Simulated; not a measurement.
N I, 7 electrons, occupied as [He] 2s2 2p3 (the NIST ground configuration). Method: scalar-relativistic Kohn-Sham, LDA (Slater exchange, Perdew-Wang correlation), spin-polarised, spherical densities, point nucleus; open shells are filled with parallel spins first; computed with a radial shooting solver on a logarithmic mesh with Libxc functionals.

Normalised radial functions P(r) = r R(r), r in bohr:

r,1s down,2s down,2p up
0.01231,0.3959,0.0881,0.0015
0.01528,0.4811,0.1071,0.0023
0.01897,0.5818,0.1294,0.0035
0.02354,0.6992,0.1553,0.0054
0.02922,0.8339,0.1850,0.0081
0.03655,0.9912,0.2193,0.0123
0.04537,1.1570,0.2551,0.0184
0.05631,1.3310,0.2916,0.0274
0.06988,1.5041,0.3264,0.0403
0.08673,1.6628,0.3550,0.0587
0.1076,1.7894,0.3718,0.0845
0.1336,1.8630,0.3693,0.1199
0.1671,1.8610,0.3371,0.1693
0.2074,1.7673,0.2686,0.2313
0.2574,1.5790,0.1569,0.3083
0.3195,1.3093,0.0006,0.3997
0.3965,0.9909,-0.1930,0.5012
0.4922,0.6710,-0.4060,0.6052
0.6108,0.3969,-0.6103,0.6991
0.7642,0.1933,-0.7764,0.7691
0.9484,0.0786,-0.8601,0.7947
1.177,0.0250,-0.8517,0.7695
1.461,0.0058,-0.7566,0.6940
1.813,0.0009,-0.6016,0.5793
2.25,0.0001,-0.4245,0.4433
2.793,0.0000,-0.2619,0.3066
3.494,0.0000,-0.1342,0.1842
4.336,0.0000,-0.0580,0.0972
5.382,0.0000,-0.0199,0.0431
6.679,0.0000,-0.0052,0.0155

1s down: eigenvalue -379.30 eV, 0 radial nodes, <r> = 0.231 bohr, 90 % of the charge inside 0.413 bohr. 2s down: eigenvalue -15.301 eV, 1 radial node at r = 0.320 bohr, <r> = 1.38 bohr, 90 % of the charge inside 2.24 bohr. 2p up: eigenvalue -8.390 eV, 0 radial nodes, <r> = 1.43 bohr, 90 % of the charge inside 2.48 bohr.

Cost: the run behind this took 0.07 s of wall time on one thread (processor not recorded).
